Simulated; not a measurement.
Reaction (ligand exchange at the Si–C bond): `CO[SiH](O)C=O` + NH₃ → `CO[SiH](N)O` + `C=O`

Program: an electronic-structure code. Geometries: PBE0-D4/def2-TZVP. ΔE: electronic, gas phase. CCSD(T)/CBS is the MP2 limit (def2-TZVPP, def2-QZVPP) plus CCSD(T) − MP2 in def2-TZVPP, frozen cores. This one scheme is used for every species. DFT in def2-TZVPP. Each species was taken in one conformer, which may not be the lowest.

`CO[SiH](O)C=O`:

```xyz
12

C    -1.769   -0.949   -0.674
O    -0.467   -0.406   -0.731
Si    0.235    0.487    0.437
O     0.682   -0.328    1.778
C     1.887    1.067   -0.349
O     2.918    0.702    0.168
H    -2.076   -1.211   -1.687
H    -2.487   -0.229   -0.266
H    -1.785   -1.852   -0.056
H    -0.690    1.573    0.846
H     1.619   -0.548    1.800
H     1.933    1.695   -1.267
```

NH₃:

```xyz
4

N     0.158    0.208    0.107
H    -0.181   -0.416    0.829
H    -0.654    0.566   -0.381
H     0.676   -0.358   -0.554
```

`CO[SiH](N)O`:

Cartesian coordinates in Å:
```
C -0.290 -0.763 1.854
O 0.395 -0.695 0.624
Si 0.164 0.479 -0.487
N 0.967 0.154 -1.950
O -1.463 0.540 -0.706
H -1.371 -0.844 1.703
H 0.058 -1.648 2.390
H -0.090 0.118 2.475
H 0.695 1.775 0.011
H 0.799 -0.705 -2.449
H 1.918 0.464 -2.070
H -1.780 1.125 -1.395
```

`C=O`:

```xyz
4

C    -0.003    0.004    0.000
O     0.654   -0.993   -0.062
H     0.034    0.782   -0.788
H    -0.685    0.207    0.850
```

Question: Is it downhill or uphill in electronic energy at CCSD(T)/CBS, and by how much? (An estimate is asked.)

Answer: The calculation gave: Downhill: ΔE = -80.3 kJ/mol.

Question: What do these levels give: PBE-D4, B2PLYP, PBE, SCS-MP2/def2-TZVPP, CCSD(T)/def2-TZVPP, CCSD/CBS(def2)? (An estimate is asked.)

Answer: The calculation gave: PBE-D4 -69.6, B2PLYP -81.6, PBE -70.1, SCS-MP2/def2-TZVPP -84.9, CCSD(T)/def2-TZVPP -81.2, CCSD/CBS(def2) -83.0 kJ/mol.

Largest T1 diagnostic among the species: 0.015.

In def2-TZVPP, CCSD(T) changes the Hartree–Fock value by +12.8 kJ/mol (the triples alone add +2.7 kJ/mol) and MP2 changes it by +9.1 kJ/mol. From PBE to PBE0 (25 % exact exchange), in def2-TZVPP and without D4, ΔE moves by −7.0 kJ/mol.

Wall-clock times of runs on species here (4 to 12 atoms): PBE0-D4/def2-TZVPP single point (4 runs), 0.35 to 3.6 s each on 2 to 4 threads; PBE-D4/def2-TZVPP single point (4 runs), 0.4 to 3 s each on 2 to 4 threads; PBE0-D4/def2-TZVP vibrational analysis (3 runs), 4 s to 2.9 min each on 2 to 4 threads; PBE0-D4/def2-TZVP relaxation (4 runs), 2.4 to 66 s each on 2 to 4 threads; MP2/def2-QZVPP single point (2 runs), 29 to 39 s each on 4 threads; CCSD(T)/def2-TZVPP single point (4 runs), 1 s to 5.5 min each on 2 to 4 threads. They ran on various AMD EPYC and Arm Neoverse processors (where recorded). Some hosts were shared, and the program was a development build.
